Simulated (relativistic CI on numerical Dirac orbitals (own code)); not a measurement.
Sensitivity of the levels of Bk42+ to α and to the nuclear radius

Calculated at this level of theory: Dirac-Coulomb-Breit CI, orbitals from a KLI potential per configuration, derivatives by finite differences, unscaled Slater integrals, QED left out (own radial code, finite nucleus).

CI space (outside the closed core [Ar] 3d10 4p6 4d10): 4s²4f⁹, 4s4f¹⁰, 4f¹¹, 4f¹⁰5s. Levels of other configurations are missing.

With x = (α/α₀)² − 1 an excitation energy changes as ω = ω₀ + qx; K = 2q/ω₀ is the relative enhancement. Terms are leading LS components, so labels can repeat. The field-shift factor is F = δν/δ⟨r²⟩ for the transition from the lowest level.

Lowest level 4s²4f⁹ ⁶H°15/2.

| Level | ω₀ (cm⁻¹) | q (cm⁻¹) | F (GHz/fm²) |
| --- | --- | --- | --- |
| 4s²4f⁹ ⁴F°9/2 | 35523.7 | -388.8 | 0.871 |
| 4s²4f⁹ ⁴G°11/2 | 46128.0 | 7336 | 2.12 |
| 4s²4f⁹ ²P°3/2 | 64254.0 | -1792 | 1.49 |
| 4s²4f⁹ ²D°5/2 | 104624.7 | 13180 | 4.44 |
| 4s²4f⁹ ²F°7/2 | 114625.6 | 36200 | 7.37 |
| 4s²4f⁹ ⁶H°13/2 | 115967.8 | 131200 | 18.6 |
| 4s²4f⁹ ⁶H°15/2 | 130812.7 | 112800 | 17 |
| 4s²4f⁹ ⁶F°11/2 | 139683.3 | 134100 | 19.6 |
| 4s²4f⁹ ⁴F°7/2 | 147312.8 | 129300 | 19.2 |
| 4s²4f⁹ ⁶F°9/2 | 148506.0 | 134700 | 19.9 |
| 4s²4f⁹ ⁴K°17/2 | 159929.0 | 114600 | 18.2 |
| 4s²4f⁹ ⁴M°21/2 | 164251.1 | 114200 | 18.5 |
| 4s²4f⁹ ⁴D°1/2 | 165706.1 | 129600 | 19.8 |

At this charge energies of transitions that change n are usually good to better than 1 %, and those within a shell (Δn = 0) to a few per cent.

(1) Which transition from the lowest level has the largest |K|?

## Answers

(1) 4s²4f⁹ ⁶H°13/2 at 115967.8 cm⁻¹, K = 2.26.
